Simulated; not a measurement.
Input (r2SCANh/def2-TZVPD):

Input:
```yaml
crystal:
  periodic: [false, false, false]
  atoms:
    - {symbol: As, position_ang: [0.00000000, -0.00000000, -0.00000000]}
    - {symbol: H, position_ang: [-0.86089794, -1.11813083, -0.48230707]}
    - {symbol: H, position_ang: [-0.54108335, 1.29598678, -0.50162634]}
    - {symbol: H, position_ang: [1.38969123, -0.18816144, -0.50728243]}
    - {symbol: H, position_ang: [0.01229005, 0.01030549, 1.49121583]}
basis:
  gaussian:
    orbitals: def2-TZVPD
hamiltonian:
  xc: {name: r2SCANh}
total_charge: 1
output: {forces: true}
```

Output:

```
WARN dft: RAYON_NUM_THREADS=1 ignored (pool sized by the plan → 1); use --threads N
Functional definition: r2SCANh
integrals: 0.02 GiB planned
619 factors; their error is unknown
mean field: 0.25 GiB planned
mean field evaluation 1: about -60896.7777 eV, gradient 1.4e1 eV
mean field evaluation 2: about -60897.0711 eV, gradient 1.2e1 eV
mean field evaluation 4: about -60897.3481 eV, gradient 2.2e-1 eV
mean field evaluation 8: about -60897.4377 eV, gradient 1.5e-1 eV
mean field -60897.43770832 eV, -2237.9395580149 hartree, gradient 3.4e-5 eV, S^2 0.000000; 0 other end points of the search recorded, 0 dependent functions left out
the calculation of the forces begins
reference -60897.43771747 eV, -2237.9395583512 hartree; 18, 18 occupied and 72, 72 virtual orbitals, 619 factors
Total energy: -60897.43771747 eV, -2237.9395583512 hartree
Atom 0 at     0.000000    -0.000000    -0.000000 Å, force    -0.000001     0.000000    -0.000001 eV/Å
Atom 1 at    -0.860898    -1.118131    -0.482307 Å, force     0.066225     0.086013     0.037102 eV/Å
Atom 2 at    -0.541083     1.295987    -0.501626 Å, force     0.041623    -0.099694     0.038588 eV/Å
Atom 3 at     1.389691    -0.188161    -0.507282 Å, force    -0.106901     0.014474     0.039022 eV/Å
Atom 4 at     0.012290     0.010305     1.491216 Å, force    -0.000945    -0.000793    -0.114711 eV/Å
Dipole moment:     0.000000    -0.000000     0.000000 e Å
```
